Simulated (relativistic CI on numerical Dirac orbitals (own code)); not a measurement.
# Inner-shell lines of Cs³⁴⁺

Computed by Dirac-Coulomb-Breit CI, KLI orbitals optimised for each configuration, model QED (radiative potential, 1s self-energy scaled to tabulated hydrogen-like ionisation energies), unscaled Slater integrals (own radial code, finite nucleus).

Configurations in the expansion (outside the closed core 2s2 2p6 3s2 3p6): 1s2 3d3, 1s 3d3 4p. Levels of other configurations are missing.

The table holds the strongest lines. The upper levels have an inner-shell vacancy. Auger decay, open to those above the ionisation limit, is not computed, and radiative decays to configurations outside the model are missing too. Absolute energies can be off by a few tenths of a per cent, so close lines can change order. LS names give the leading component, which can be well under half, for lower levels too. Brackets number the levels in order of energy.

```tsv
λ (Å)	Upper	Lower	A (s⁻¹)	gA (s⁻¹)
0.340428	1s 3d3 4p 4G°_11/2 [32]	1s2 3d3 2G_9/2 [5]	1.81e+14	2.18e+15
0.340424	1s 3d3 4p 4G°_9/2 [28]	1s2 3d3 4F_7/2 [3]	1.72e+14	1.72e+15
0.340408	1s 3d3 4p 4H°_13/2 [68]	1s2 3d3 2H_11/2 [12]	1.68e+14	2.35e+15
0.340403	1s 3d3 4p 4G°_11/2 [57]	1s2 3d3 4F_9/2 [9]	1.80e+14	2.16e+15
0.34038	1s 3d3 4p 4H°_11/2 [121]	1s2 3d3 2G_9/2 [16]	1.73e+14	2.08e+15
0.340126	1s 3d3 4p 4G°_5/2 [48]	1s2 3d3 4F_3/2 [1]	4.10e+14	2.46e+15
0.340121	1s 3d3 4p 4G°_7/2 [76]	1s2 3d3 4F_5/2 [2]	3.96e+14	3.17e+15
0.34012	1s 3d3 4p 4G°_9/2 [100]	1s2 3d3 4F_7/2 [3]	3.11e+14	3.11e+15
0.340118	1s 3d3 4p 4D°_7/2 [138]	1s2 3d3 4P_5/2 [8]	3.31e+14	2.65e+15
0.340118	1s 3d3 4p 2H°_11/2 [110]	1s2 3d3 2G_9/2 [5]	4.48e+14	5.37e+15
0.340114	1s 3d3 4p 2H°_11/2 [167]	1s2 3d3 2H_11/2 [12]	3.90e+14	4.68e+15
0.340113	1s 3d3 4p 4F°_5/2 [80]	1s2 3d3 4F_5/2 [2]	4.14e+14	2.49e+15
0.34011	1s 3d3 4p 2G°_7/2 [105]	1s2 3d3 4F_7/2 [3]	2.43e+14	1.94e+15
0.34011	1s 3d3 4p 4G°_11/2 [145]	1s2 3d3 4F_9/2 [9]	4.41e+14	5.30e+15
0.340109	1s 3d3 4p 2H°_9/2 [114]	1s2 3d3 2G_9/2 [5]	2.93e+14	2.93e+15
0.340109	1s 3d3 4p 2F°_7/2 [182]	1s2 3d3 2D_5/2 [13]	2.87e+14	2.30e+15
0.340106	1s 3d3 4p 2H°_9/2 [140]	1s2 3d3 2G_7/2 [7]	3.16e+14	3.16e+15
0.340105	1s 3d3 4p 2G°_7/2 [142]	1s2 3d3 2G_7/2 [7]	2.78e+14	2.22e+15
0.340104	1s 3d3 4p 4F°_9/2 [147]	1s2 3d3 4F_9/2 [9]	3.86e+14	3.86e+15
0.340101	1s 3d3 4p 2F°_7/2 [116]	1s2 3d3 2G_9/2 [5]	2.90e+14	2.32e+15
0.3401	1s 3d3 4p 2F°_7/2 [192]	1s2 3d3 2F_5/2 [14]	3.16e+14	2.52e+15
0.3401	1s 3d3 4p 2G°_9/2 [198]	1s2 3d3 2F_7/2 [15]	3.80e+14	3.80e+15
0.3401	1s 3d3 4p 2I°_13/2 [173]	1s2 3d3 2H_11/2 [12]	4.18e+14	5.85e+15
0.340096	1s 3d3 4p 2F°_5/2 [144]	1s2 3d3 2G_7/2 [7]	2.88e+14	1.73e+15
0.340096	1s 3d3 4p 2F°_5/2 [221]	1s2 3d3 2D_3/2 [18]	3.02e+14	1.81e+15
0.340095	1s 3d3 4p 2H°_11/2 [206]	1s2 3d3 2G_9/2 [16]	4.33e+14	5.20e+15
0.340093	1s 3d3 4p 2F°_7/2 [201]	1s2 3d3 2F_7/2 [15]	3.12e+14	2.49e+15
0.340092	1s 3d3 4p 2G°_9/2 [178]	1s2 3d3 2H_11/2 [12]	3.06e+14	3.06e+15
0.340089	1s 3d3 4p 2G°_9/2 [208]	1s2 3d3 2G_9/2 [16]	3.95e+14	3.95e+15
0.340088	1s 3d3 4p 2D°_5/2 [215]	1s2 3d3 2P_3/2 [17]	3.83e+14	2.30e+15
0.340087	1s 3d3 4p 2F°_7/2 [229]	1s2 3d3 2D_5/2 [19]	4.41e+14	3.53e+15
0.340086	1s 3d3 4p 4D°_7/2 [153]	1s2 3d3 4F_9/2 [9]	2.74e+14	2.19e+15
0.340079	1s 3d3 4p 2D°_5/2 [204]	1s2 3d3 2F_7/2 [15]	2.97e+14	1.78e+15
0.340077	1s 3d3 4p 2F°_5/2 [230]	1s2 3d3 2D_5/2 [19]	3.11e+14	1.87e+15
0.34007	1s 3d3 4p 2F°_7/2 [214]	1s2 3d3 2G_9/2 [16]	3.78e+14	3.02e+15
```

Run time: the run behind this needed 0.35 s of wall time on one thread (processor not recorded).
